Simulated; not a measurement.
Results of a calculation; reference values are marked as such.
All-electron atom: Es98+ in 1s1.

Code: a radial shooting solver on a logarithmic mesh with Libxc functionals. Model: non-relativistic Kohn-Sham, LDA (Slater exchange, Perdew-Wang correlation), spin-unpolarised, spherical densities, point nucleus; relativity is left out, which matters for an element this heavy; without spin polarisation the odd electron is poorly described.

Energy parts (eV):
total: -133085.24
kinetic: 133081.65
electron-nucleus: -266430.88
Hartree: 840.85
exchange-correlation: -576.86

Orbitals (lengths in bohr, moments of r in powers of bohr; <r^-3> diverges for s and p1/2; r(90%) holds 90 % of the orbital's charge):
| orbital | occ. | eigenvalue (eV) | r(90%) | <r^-3> |
|---|---|---|---|---|
| 1s | 1 | -132435.5 | 0.0269 | - |

The highest occupied level is 1s at -132435 eV. The density falls to 0.001 e/bohr^3 at r = 0.10 bohr. Virial ratio -V/T = 2.00003. Summed over all electrons, <r^2> = 0.0003069 bohr^2, which gives a Langevin (diamagnetic) susceptibility term of -0.000243 x 10^-6 cm^3/mol. For comparison, the ionisation energy in NIST's Atomic Spectra Database is 156927 eV (theoretical). In exact Kohn-Sham theory the highest level is minus the ionisation energy, but local and semilocal functionals leave it too shallow, through self-interaction and a potential that decays too fast; potentials with the right tail come closer. The electron density at the nucleus is 3.082e+05 e/bohr^3.

Time and hardware: the calculation behind this took 0.01 s of wall time on one thread (processor not recorded).
